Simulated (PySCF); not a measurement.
# Vertical excitation energies

(H2Al-mu-NCS)2, C2H4Al2N2S2.
Cartesian coordinates in Å at the PBE0-D3(BJ)/def2-SVP level; atoms count from 1:
```xyz
12
C2H4Al2N2S2 angstrom
Al     1.3447    0.3053   -0.5212
H      1.4336    0.8446   -2.0066
H      2.5751    0.0740    0.4487
N      0.1285   -1.2556   -0.4400
C      0.2195   -2.3936   -0.8688
S      0.3343   -3.8477   -1.4164
Al    -1.3125   -0.3291    0.5560
H     -1.3703   -0.8628    2.0452
H     -2.5623   -0.1066   -0.3899
N     -0.1069    1.2403    0.4527
C     -0.2156    2.3897    0.8450
S     -0.3529    3.8587    1.3462
```

Theory: TDDFT PBE0/def2-SVPD, vertical, gas phase, core orbitals frozen in the response (PySCF).

| state | λ (nm) | E (eV) | f | main configurations (H = HOMO, L = LUMO) |
| --- | --- | --- | --- | --- |
| S1 | 281.5 | 4.40 | 0.0000 | H→L (74%), H-1→L+1 (21%) |
| S2 | 276.0 | 4.49 | 0.0000 | H-1→L (58%), H→L+1 (37%) |
| S3 | 244.3 | 5.07 | 0.0000 | H→L+2 (50%), H-3→L (35%) |
| S4 | 237.4 | 5.22 | 0.0005 | H-1→L+2 (38%), H-4→L (28%), H-3→L+1 (21%) |
| S5 | 230.9 | 5.37 | 0.0000 | H-1→L+1 (47%), H→L (23%), H-5→L (18%) |
| S6 | 230.2 | 5.39 | 0.0000 | H→L+1 (58%), H-1→L (31%) |
| S7 | 226.1 | 5.48 | 0.015 | H-2→L (99%) |
| S8 | 221.9 | 5.59 | 0.0000 | H-3→L+2 (78%), H-4→L+3 (14%) |
| S9 | 217.5 | 5.70 | 0.0000 | H-4→L+2 (69%), H-3→L+3 (28%) |
| S10 | 212.1 | 5.85 | 0.0001 | H→L+2 (44%), H-3→L (35%), H-1→L+3 (11%) |
| S11 | 211.3 | 5.87 | 0.0000 | H-2→L+1 (86%), H→L+4 (13%) |
| S12 | 205.0 | 6.05 | 0.078 | H-2→L+2 (98%) |
| S13 | 204.7 | 6.06 | 0.0000 | H→L+4 (82%), H-2→L+1 (13%) |
| S14 | 202.8 | 6.11 | 0.0074 | H-3→L+1 (53%), H-4→L (34%) |
| S15 | 202.1 | 6.14 | 0.0045 | H→L+3 (58%), H-1→L+2 (27%), H-4→L (9%) |

Triplets, Tamm–Dancoff:

| state | E (eV) | λ (nm) | main configurations (H = HOMO, L = LUMO) |
| --- | --- | --- | --- |
| T1 | 4.12 | 300.8 | H→L (65%), H-1→L+1 (27%) |
| T2 | 4.19 | 295.8 | H-1→L (57%), H→L+1 (33%) |
| T3 | 4.27 | 290.4 | H-3→L (42%), H-4→L+1 (24%), H→L+2 (19%) |
| T4 | 4.31 | 287.6 | H-4→L (41%), H-3→L+1 (28%), H-1→L+2 (17%) |

The lowest singlet lies at 4.40 eV (281 nm, ultraviolet) and is dark (f under 0.0005); its leading configuration is HOMO→LUMO (74%). The strongest level in the table is S12 at 6.05 eV (205 nm, f = 0.078). S12/S13 lie within about 0.01 eV of each other. Löwdin shares by element: HOMO sulfur 27%, aluminium 19% (atoms not listed hold the other 54%); LUMO sulfur 34%, carbon 31% (atoms not listed hold the other 36%). The listed states span 1.73 eV, and the widest gap between neighbours is 0.58 eV (S2 to S3). Weighted by f, the mean energy of these states is 5.97 eV. Of the 15 states listed, 2 reach f = 0.01 and 11 stay under 0.0005. All these states lie below the vertical ionisation energy of 9.38 eV (ΔSCF). Singlets were solved by full linear response, triplets in the Tamm–Dancoff approximation.

Hardware: Arm Neoverse V2, one thread (shared host). Cost: 3.4 min of wall time (grids of density and orbitals included), 1.1 GiB resident at most.

One conformer stands for the species.
